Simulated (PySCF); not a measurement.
## `C#C[C@@H](SC)[S@@](C)=O`, C5H8OS2

Molfile (atoms numbered from 1):
```
C5H8OS2
     RDKit          3D

 16 15  0  0  0  0  0  0  0  0999 V2000
    0.3645   -0.1360    2.4241 C   0  0  0  0  0  0  0  0  0  0  0  0
    0.1700    0.4724    1.4088 C   0  0  0  0  0  0  0  0  0  0  0  0
    0.0051    1.1303    0.1535 C   0  0  1  0  0  0  0  0  0  0  0  0
    1.5839    1.7452   -0.5235 S   0  0  0  0  0  0  0  0  0  0  0  0
    2.4439    0.1655   -0.7447 C   0  0  0  0  0  0  0  0  0  0  0  0
   -0.7740   -0.0857   -1.0905 S   0  0  0  0  0  4  0  0  0  0  0  0
   -2.4083   -0.0952   -0.2372 C   0  0  0  0  0  0  0  0  0  0  0  0
   -0.9611    0.6721   -2.3197 O   0  0  0  0  0  0  0  0  0  0  0  0
    0.5113   -0.6315    3.3370 H   0  0  0  0  0  0  0  0  0  0  0  0
   -0.6469    2.0016    0.2132 H   0  0  0  0  0  0  0  0  0  0  0  0
    3.4662    0.4064   -1.0170 H   0  0  0  0  0  0  0  0  0  0  0  0
    1.9669   -0.3949   -1.5445 H   0  0  0  0  0  0  0  0  0  0  0  0
    2.4230   -0.3893    0.1893 H   0  0  0  0  0  0  0  0  0  0  0  0
   -2.8394    0.8994   -0.2704 H   0  0  0  0  0  0  0  0  0  0  0  0
   -2.2643   -0.4282    0.7842 H   0  0  0  0  0  0  0  0  0  0  0  0
   -3.0484   -0.7881   -0.7739 H   0  0  0  0  0  0  0  0  0  0  0  0
  1  2  3  0
  2  3  1  0
  3  4  1  0
  4  5  1  0
  3  6  1  0
  6  7  1  1
  6  8  2  0
  1  9  1  0
  3 10  1  1
  5 11  1  0
  5 12  1  0
  5 13  1  0
  7 14  1  0
  7 15  1  0
  7 16  1  0
M  END
```

Level of theory: TDDFT wB97X-D/def2-SVPD circular dichroism and optical rotation, one conformer, gas phase (PySCF). Geometry: GFN2-xTB.

The molecule is flexible and this is one conformer; a measurement averages over conformers.

Q: Draw the ECD and absorption spectra from the lowest 16 states, each a Gaussian of half-width 0.35 eV at 1/e height.

A: 
| E (eV) | λ (nm) | Δε (L mol⁻¹ cm⁻¹) | ε (L mol⁻¹ cm⁻¹) |
| --- | --- | --- | --- |
| 4.69 | 264 | -0.43 | 26 |
| 4.84 | 256 | -1.25 | 111 |
| 4.99 | 249 | -2.65 | 396 |
| 5.14 | 241 | -4.21 | 1130 |
| 5.29 | 234 | -5.08 | 2400 |
| 5.44 | 228 | -3.96 | 3720 |
| 5.59 | 222 | +1.00 | 4150 |
| 5.74 | 216 | +10.15 | 3480 |
| 5.89 | 211 | +19.33 | 2570 |
| 6.04 | 205 | +21.00 | 2280 |
| 6.19 | 200 | +10.67 | 2790 |
| 6.34 | 196 | -7.04 | 3810 |
| 6.49 | 191 | -20.48 | 4800 |
| 6.64 | 187 | -22.19 | 5330 |
| 6.79 | 183 | -15.83 | 5480 |
| 6.94 | 179 | -9.03 | 5720 |
| 7.09 | 175 | -5.41 | 6430 |
| 7.24 | 171 | -5.58 | 7210 |

Δε uses R in velocity form, ε uses f in length form. Only the states computed contribute, so the short-wavelength end is incomplete.

Run time: the PySCF run behind this (16 atoms in its input) took 3.8 min of wall time on one thread of Arm Neoverse N1, with a peak memory of 1.1 GiB. The host was shared, so the time is rough.
